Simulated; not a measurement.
Ho V, configuration [Kr] 4d10 4f9 5s1.5 5p6 6p0.5 (fractional occupations, a model configuration). All-electron calculation, scalar-relativistic Kohn-Sham, exchange-only r2SCAN, spin-unpolarised, spherical densities, finite nucleus; meta-GGA in the generalised Kohn-Sham scheme; Fermi nuclear charge, rms radius 5.2022 fm. Program: a radial shooting solver on a logarithmic mesh with Libxc functionals.

X-ray form factor f0, the Fourier transform of the density (f0(0) = 63):

sin(theta)/lambda (1/angstrom),f0 (electrons)
0.05,62.364
0.1,60.616
0.15,58.109
0.2,55.165
0.25,52.018
0.3,48.840
0.4,42.883
0.5,37.820
0.6,33.603
0.8,26.976
1,22.191
1.25,18.297
1.5,15.858
2,12.354

Run time: the calculation behind this took 0.17 s of wall time on one thread (processor not recorded).
